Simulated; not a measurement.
Mc, configuration [Rn] 5f14 6d10 7s2 7p3 (a chosen configuration; the ground configuration is not known).

Calculated with a radial shooting solver on a logarithmic mesh with Libxc functionals: scalar-relativistic Kohn-Sham, PW91, spin-unpolarised, spherical densities, point nucleus.

Energy parts (eV):
total: -1378552.64
kinetic: 1925057.52
electron-nucleus: -3767372.34
Hartree: 483495.25
exchange-correlation: -19733.06

Orbitals (lengths in bohr, moments of r in powers of bohr; r(90%) holds 90 % of the orbital's charge):
| orbital | occ. | eigenvalue (eV) | <1/r> | r(90%) |
|---|---|---|---|---|
| 1s | 2 | -209212.7 | 209.5 | 0.0177 |
| 2s | 2 | -43226.86 | 49.10 | 0.0615 |
| 2p | 6 | -31409.54 | 32.56 | 0.0662 |
| 3s | 2 | -11655.25 | 17.17 | 0.150 |
| 3p | 6 | -8524.620 | 12.76 | 0.170 |
| 3d | 10 | -6809.085 | 11.41 | 0.162 |
| 4s | 2 | -3379.811 | 7.434 | 0.311 |
| 4p | 6 | -2372.229 | 5.821 | 0.357 |
| 4d | 10 | -1720.494 | 5.188 | 0.377 |
| 4f | 14 | -1129.333 | 4.817 | 0.368 |
| 5s | 2 | -905.8718 | 3.517 | 0.599 |
| 5p | 6 | -569.3678 | 2.796 | 0.707 |
| 5d | 10 | -329.4548 | 2.393 | 0.808 |
| 5f | 14 | -111.7308 | 1.972 | 0.981 |
| 6s | 2 | -179.4541 | 1.624 | 1.20 |
| 6p | 6 | -85.7663 | 1.229 | 1.53 |
| 6d | 10 | -21.6768 | 0.8806 | 2.17 |
| 7s | 2 | -18.9455 | 0.6334 | 2.93 |
| 7p | 3 | -4.2592 | 0.3832 | 4.97 |

The highest occupied level is 7p at -4.259 eV. The density falls to 0.001 e/bohr^3 at r = 4.92 bohr.

Run time: the run behind this took 0.27 s of wall time on one thread (processor not recorded).
